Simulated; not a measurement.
Task: The hassium ion Hs+, [Rn] 5f14 6d5 7s2. All-electron calculation, non-relativistic Kohn-Sham, LDA (Slater exchange, Perdew-Wang correlation), spin-polarised, spherical densities, point nucleus. Program: a radial shooting solver on a logarithmic mesh with Libxc functionals. Every spin shell is full or empty, so the densities are truly spherical. Functionals are evaluated on that one density, not self-consistently. Rank these exchange functionals by their error against the exact value of the orbitals, and give that value: LDA, B88, PBE, PBEsol, PW86, WC, SOGGA, B86b, G96, SCAN, r2SCAN, MS2, Tao-Mo, TASK.

Result: Exact: -560.999 hartree. From best to worst, with 100 (|E| - |E exact|)/|E exact| (equal figures are ties): B86b -0.03, SCAN -0.04, B88 +0.04, r2SCAN -0.25, PBE -0.33, G96 +0.47, PW86 -0.49, WC -0.55, MS2 -0.69, Tao-Mo -0.83, PBEsol -1.59, SOGGA -1.60, TASK -1.62, LDA -3.32.

The run behind this took 0.52 s on one thread (processor not recorded).
